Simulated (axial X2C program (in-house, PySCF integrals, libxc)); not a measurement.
**EsSH⁺: a free-ion multiplet in an axial field**

Calculated with an axial X2C code built on PySCF integrals: two-component X2C with atomic mean-field Coulomb and Gaunt terms, basis Es dyall-v3z, S dyall-v3z, H dyall-v3z (cores contracted in-house). Orbitals come from Hartree–Fock averaged over the configuration Es f11 s0; CI then distributes these electrons over the f, s shells of Es.

Es–S–H held linear, bonds 2.472 and 1.340 Å (the second held).

Question: Which level do Hund's rules give for f11, how many Ω levels does it split into, and what is its Landé factor?

Answer: S = 3/2, L = 6, J = 15/2 (4I15/2). It gives Ω = 1/2 to 15/2, 8 levels. gJ = 3/2 + [S(S+1) − L(L+1)]/[2J(J+1)] = 1.200, so g∥ = 2gJΩ.

The computed levels compare thus:

```json
{"Ω": "5/2", "energy (cm⁻¹)": "0", "g∥ computed": "5.95", "2gJΩ": "6.00"}
{"Ω": "7/2", "energy (cm⁻¹)": "19", "g∥ computed": "8.35", "2gJΩ": "8.40"}
{"Ω": "3/2", "energy (cm⁻¹)": "24", "g∥ computed": "3.56", "2gJΩ": "3.60"}
{"Ω": "1/2", "energy (cm⁻¹)": "50", "g∥ computed": "1.18", "2gJΩ": "1.20"}
{"Ω": "9/2", "energy (cm⁻¹)": "116", "g∥ computed": "10.74", "2gJΩ": "10.80"}
{"Ω": "11/2", "energy (cm⁻¹)": "286", "g∥ computed": "13.12", "2gJΩ": "13.20"}
{"Ω": "15/2", "energy (cm⁻¹)": "315", "g∥ computed": "17.86", "2gJΩ": "18.00"}
{"Ω": "13/2", "energy (cm⁻¹)": "435", "g∥ computed": "15.47", "2gJΩ": "15.60"}
```

The 8 lowest levels are just these Ω; they span 435 cm⁻¹, the lowest has Ω = 5/2, and the next level lies at 10381 cm⁻¹. Departures of g∥ from 2gJΩ come from intermediate coupling and from mixing with the higher-lying level J − 1 of the term. The computed g∥ is the magnitude of 2⟨Lz + ge Sz⟩.

Dynamic correlation is missing, so gaps between terms are too wide and other configurations may lie lower; the lowest level listed is that of this model, not necessarily the ground state. At most 4 roots were kept for each Ω > 0 (twice that for Ω = 0) within 2.2 eV of the lowest, so higher up levels can be missing between those listed; levels with Ω > 0 are doubly degenerate and listed once, Ω = 0 levels singly. States that fill the shells left empty in the average are placed too high. The molecule was held linear; bending was not examined. Hydrosulfides and their kin are strongly bent in nature, so this linear model does not describe the real molecule.

The run behind this (3 atoms in its input) took 3 s of wall time on one thread of Intel Xeon 6975P-C (Granite Rapids). The host was shared with other jobs.
